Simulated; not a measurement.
Molecular dynamics of C4H9AlO

Input:

```yaml
crystal:
  periodic: [false, false, false]
  atoms:
    - { symbol: C, position_ang: [0.81087, -3.079572, 0.068217] }
    - { symbol: Al, position_ang: [0.982837, -1.319643, -0.645124] }
    - { symbol: C, position_ang: [-0.105224, 0.081733, 0.017823] }
    - { symbol: C, position_ang: [-0.066715, 1.328435, -0.462213] }
    - { symbol: C, position_ang: [-0.943636, 2.493946, 0.040069] }
    - { symbol: O, position_ang: [-1.744223, 2.181917, 1.211201] }
    - { symbol: H, position_ang: [-0.066139, -3.588486, -0.347355] }
    - { symbol: H, position_ang: [1.674892, -3.713382, -0.151997] }
    - { symbol: H, position_ang: [0.677643, -3.077298, 1.154696] }
    - { symbol: H, position_ang: [1.956722, -0.998548, -1.738222] }
    - { symbol: H, position_ang: [-0.842747, -0.077141, 0.818596] }
    - { symbol: H, position_ang: [0.619712, 1.615351, -1.273024] }
    - { symbol: H, position_ang: [-1.664118, 2.775689, -0.755219] }
    - { symbol: H, position_ang: [-0.291871, 3.383995, 0.202599] }
    - { symbol: H, position_ang: [-1.019904, 1.942304, 1.889253] }
basis:
  gaussian: { orbitals: STO-3G }
hamiltonian:
  xc: pbe0
md:
  timestep: 0.5
  n_steps: 153
  ensemble: nvt_langevin
  temperature: 100.0
  initial_velocities: maxwell_boltzmann
  seed: 331751
  friction: 0.01
```

Launched with:

```bash
$ dft run input.yaml --threads 1 --pin off --max-ram 2048MiB --backend cpu --events-out ev --progress --plain --runs-dir out
```

It starts from a relaxed structure.

Output, in part (one step line in 6, the closing report, with atoms numbered from 0):

```
md step     0: t =     0.00 fs  T =    93.3 K  F+E_penalty+E_count = -12769.01266103 eV  E_kin = 0.180964 eV  (24 SCF iters)
md step     6: t =     3.00 fs  T =    63.0 K  F+E_penalty+E_count = -12768.94937820 eV  E_kin = 0.122067 eV  (22 SCF iters)
md step    12: t =     6.00 fs  T =    43.8 K  F+E_penalty+E_count = -12768.91018021 eV  E_kin = 0.084952 eV  (22 SCF iters)
md step    18: t =     9.00 fs  T =    51.8 K  F+E_penalty+E_count = -12768.92677307 eV  E_kin = 0.100445 eV  (22 SCF iters)
md step    24: t =    12.00 fs  T =    55.6 K  F+E_penalty+E_count = -12768.92566864 eV  E_kin = 0.107899 eV  (23 SCF iters)
md step    30: t =    15.00 fs  T =    78.0 K  F+E_penalty+E_count = -12768.95152840 eV  E_kin = 0.151172 eV  (21 SCF iters)
md step    36: t =    18.00 fs  T =    72.7 K  F+E_penalty+E_count = -12768.94293937 eV  E_kin = 0.141045 eV  (22 SCF iters)
md step    42: t =    21.00 fs  T =    68.0 K  F+E_penalty+E_count = -12768.91387051 eV  E_kin = 0.131806 eV  (22 SCF iters)
md step    48: t =    24.00 fs  T =    76.0 K  F+E_penalty+E_count = -12768.91235399 eV  E_kin = 0.147302 eV  (22 SCF iters)
md step    54: t =    27.00 fs  T =    57.1 K  F+E_penalty+E_count = -12768.89316591 eV  E_kin = 0.110788 eV  (21 SCF iters)
md step    60: t =    30.00 fs  T =    69.7 K  F+E_penalty+E_count = -12768.90369048 eV  E_kin = 0.135097 eV  (21 SCF iters)
md step    66: t =    33.00 fs  T =    85.3 K  F+E_penalty+E_count = -12768.91547422 eV  E_kin = 0.165369 eV  (21 SCF iters)
md step    72: t =    36.00 fs  T =    69.2 K  F+E_penalty+E_count = -12768.89243354 eV  E_kin = 0.134150 eV  (21 SCF iters)
md step    78: t =    39.00 fs  T =    86.5 K  F+E_penalty+E_count = -12768.93532840 eV  E_kin = 0.167733 eV  (22 SCF iters)
md step    84: t =    42.00 fs  T =    64.3 K  F+E_penalty+E_count = -12768.92093286 eV  E_kin = 0.124609 eV  (22 SCF iters)
md step    90: t =    45.00 fs  T =    57.9 K  F+E_penalty+E_count = -12768.89965071 eV  E_kin = 0.112296 eV  (21 SCF iters)
md step    96: t =    48.00 fs  T =    63.7 K  F+E_penalty+E_count = -12768.90781163 eV  E_kin = 0.123436 eV  (21 SCF iters)
md step   102: t =    51.00 fs  T =    68.0 K  F+E_penalty+E_count = -12768.91219993 eV  E_kin = 0.131825 eV  (21 SCF iters)
md step   108: t =    54.00 fs  T =    90.1 K  F+E_penalty+E_count = -12768.94891762 eV  E_kin = 0.174601 eV  (21 SCF iters)
md step   114: t =    57.00 fs  T =    74.1 K  F+E_penalty+E_count = -12768.92922282 eV  E_kin = 0.143728 eV  (24 SCF iters)
md step   120: t =    60.00 fs  T =    73.2 K  F+E_penalty+E_count = -12768.91709027 eV  E_kin = 0.141860 eV  (22 SCF iters)
md step   126: t =    63.00 fs  T =    62.1 K  F+E_penalty+E_count = -12768.90322497 eV  E_kin = 0.120414 eV  (21 SCF iters)
md step   132: t =    66.00 fs  T =    68.5 K  F+E_penalty+E_count = -12768.90605891 eV  E_kin = 0.132807 eV  (22 SCF iters)
md step   138: t =    69.00 fs  T =    76.7 K  F+E_penalty+E_count = -12768.91444761 eV  E_kin = 0.148621 eV  (22 SCF iters)
md step   144: t =    72.00 fs  T =    59.0 K  F+E_penalty+E_count = -12768.88185053 eV  E_kin = 0.114411 eV  (21 SCF iters)
md step   150: t =    75.00 fs  T =    74.1 K  F+E_penalty+E_count = -12768.90204754 eV  E_kin = 0.143649 eV  (22 SCF iters)
md step   153: t =    76.50 fs  T =    74.8 K  F+E_penalty+E_count = -12768.89295054 eV  E_kin = 0.145075 eV  (24 SCF iters)
Total energy: -12768.89297252 eV, -469.2481616735 hartree
Atom 0 at     0.758423    -3.083166    -0.023029 Å, force     0.766668    -0.462937    -0.699912 eV/Å
Atom 1 at     0.943896    -1.321619    -0.699668 Å, force    -0.149422     0.569663    -0.064056 eV/Å
Atom 2 at    -0.082374     0.079518     0.088318 Å, force    -0.269345    -0.261468    -0.007196 eV/Å
Atom 3 at    -0.139127     1.308365    -0.442296 Å, force     0.151958    -0.008877    -0.189208 eV/Å
Atom 4 at    -1.019549     2.448747     0.107333 Å, force     0.450317    -0.761389     0.603061 eV/Å
Atom 5 at    -1.468924     2.233468     1.467389 Å, force     0.038857    -0.197207     0.496256 eV/Å
Atom 6 at    -0.104444    -3.595825    -0.469739 Å, force     0.188653    -0.017425     0.041239 eV/Å
Atom 7 at     1.669274    -3.656985    -0.280925 Å, force    -0.556870    -0.008424     0.015922 eV/Å
Atom 8 at     0.656916    -3.162050     1.049953 Å, force    -0.200347     0.152612     0.558312 eV/Å
Atom 9 at     1.827037    -0.979533    -1.883230 Å, force    -0.198885    -0.127616     0.321194 eV/Å
Atom 10 at    -0.771041    -0.114018     0.944995 Å, force     0.496328     0.235252    -0.371313 eV/Å
Atom 11 at     0.454094     1.570690    -1.343428 Å, force    -0.175003    -0.005817     0.391989 eV/Å
Atom 12 at    -1.939987     2.486298    -0.458682 Å, force    -0.899568     0.271300    -0.913680 eV/Å
Atom 13 at    -0.515139     3.419136    -0.003311 Å, force     0.382541     0.449386    -0.175243 eV/Å
Atom 14 at    -0.631231     1.846021     1.905177 Å, force    -0.025883     0.172945    -0.007366 eV/Å
Dipole moment:     0.301960    -0.133396    -0.119507 e Å
```

All steps were run. The mean temperature of the second half is 30 % below the set value. A run of 0.076 ps of so small a system gives no equilibrium averages. Limits of this set-up: minimal basis.

The same pairs are bonded in the first frame and the last. Pairs count as bonded within 1.25 times the sum of covalent radii (0.12 Å more for H–H).

Last frame:

```xyz
15
Properties=species:S:1:pos:R:3
C 0.758 -3.083 -0.023
Al 0.944 -1.322 -0.700
C -0.082 0.080 0.088
C -0.139 1.308 -0.442
C -1.020 2.449 0.107
O -1.469 2.233 1.467
H -0.104 -3.596 -0.470
H 1.669 -3.657 -0.281
H 0.657 -3.162 1.050
H 1.827 -0.980 -1.883
H -0.771 -0.114 0.945
H 0.454 1.571 -1.343
H -1.940 2.486 -0.459
H -0.515 3.419 -0.003
H -0.631 1.846 1.905
```

Time of the run: 6.5 min on 1 thread of Arm Neoverse V2 (shared host), peak memory 0.11 GiB.
